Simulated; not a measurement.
Species: Mg II. Configuration: [He] 2s2 2p5 3s1 3p1 (not the ground configuration).

Calculated with a radial shooting solver on a logarithmic mesh with Libxc functionals: scalar-relativistic Kohn-Sham, r2SCAN, spin-unpolarised, spherical densities, finite nucleus; meta-GGA in the generalised Kohn-Sham scheme; Fermi nuclear charge, rms radius 3.057 fm.

Energy parts (eV):
part                      energy
total                  -5386.787
kinetic                 5394.031
electron-nucleus      -12680.571
Hartree                 2321.223
exchange-correlation    -421.471

Orbitals (lengths in bohr, moments of r in powers of bohr):
| orbital | occ. | eigenvalue (eV) | <1/r> |
|---|---|---|---|
| 1s | 2 | -1302.307 | 11.63 |
| 2s | 2 | -108.7905 | 2.176 |
| 2p | 5 | -74.2402 | 2.047 |
| 3s | 1 | -14.9899 | 0.5312 |
| 3p | 1 | -9.4680 | 0.4473 |

The highest occupied level is 3p at -9.468 eV. Summed over all electrons, <r^2> = 20.98 bohr^2, which gives a Langevin (diamagnetic) susceptibility term of -16.6 x 10^-6 cm^3/mol.

The run behind this took 0.09 s on one thread (processor not recorded).
